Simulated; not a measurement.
Species: Dy. Configuration: [Xe] 4f10 6s2. All-electron calculation, scalar-relativistic Kohn-Sham, PBEsol, spin-polarised, spherical densities, point nucleus; open shells are filled with parallel spins first (spin-orbit coupling, left out, can overturn this in heavy ions). Program: a radial shooting solver on a logarithmic mesh with Libxc functionals.

Local quantities along the radius. ELF = 1/(1 + alpha^2) is the electron localisation function; alpha = (tau - tau_W)/tau_unif compares the Pauli kinetic energy density with that of the uniform gas (summed over spins). tau is taken from the large components.

```
   r/bohr * ELF (the largest magnitude, 0.999, reaches the edge; | marks zero)
 0.002343 |                                                      *
 0.003227 |                                                      *
  0.00448 |                                                      *
 0.006169 |                                                      *
 0.008496 |                                                     *
  0.01179 |                                                    *
  0.01624 |                                              *
  0.02237 |                            *
  0.03105 |                 *
  0.04276 |                           *
  0.05888 |                                       *
  0.08174 |                                  *
   0.1126 |                  *
    0.155 |                              *
   0.2152 |                                       *
   0.2963 |                 *
   0.4081 |                       *
   0.5665 |                                      *
   0.7802 |                        *
    1.074 |                   *
     1.48 |                               *
    2.054 |                  *
    2.829 |     *
    3.895 |                            *
    5.407 |                                                   *
    7.447 |                                                  *
    10.26 |                  *
```

On this mesh the ELF has minima near r = 0.031, 0.11, 0.35, 0.92, 2.8 bohr, which separate the shells, and maxima near 0.069 (0.74), 0.22 (0.73), 0.57 (0.72), 1.5 (0.58), 6.3 (0.96).

The calculation behind this took 0.48 s of wall time on one thread of Arm Neoverse N1. The host was shared with other jobs.
